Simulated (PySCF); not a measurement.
**From PBE to CCSD(T): MAl along the sixth-period p block**

PBE and CCSD(T) in PySCF with def2-SVPD on every atom (core potentials on Tl, Pb, Bi, At), for the lowest determinant that a PBE0 search found; no spin–orbit coupling.

```tsv
molecule	state (unpaired electrons)	PBE Re (Å)	PBE ωe (cm⁻¹)	PBE De (eV)	CCSD(T) Re (Å)	CCSD(T) ωe (cm⁻¹)	CCSD(T) De (eV)
AlTl	triplet (σ ↑, π ↑)	2.964	170	1.47	2.937	181	1.11
AlPb	quartet (σ ↑, π ↑↑)	2.742	236	2.27	2.741	241	1.84
AlBi	triplet (π ↑↑)	2.853	231	1.91	?	?	?
AlAt	singlet (closed shell)	2.671	280	3.76	2.663	285	3.42
```

**Question.** Estimate the CCSD(T) values of AlBi by adding the mean shift from PBE to CCSD(T) of the other rows, and compare with the calculation.

**Answer.** The mean shifts are -1.2 pm, +7 cm⁻¹ and -0.38 eV, which give 2.841 Å, 238 cm⁻¹ and 1.53 eV. CCSD(T)/def2-SVPD gives Re = 2.851 Å, ωe = 228 cm⁻¹, De = 1.35 eV.

**Question.** What are the mean differences of PBE from CCSD(T) over the whole series?

**Answer.** Re +1.0 pm, ωe -4 cm⁻¹, De +0.42 eV.

In a basis of this size CCSD(T) is itself not converged; it tends to give bonds that are too long and too weak.

Correlated steps freeze 9 core orbitals. Correlated levels converge slowly with the basis: in double zeta they bind strong bonds too weakly, by up to about 1 eV, and carry superposition errors of some tenths. Spin–orbit coupling is left out, which matters for elements this heavy, above all for dissociation energies. Where the molecule has an RHF reference, its open-shell atoms are computed with UHF. States were picked by a PBE0 search and need not be the measured ground states.
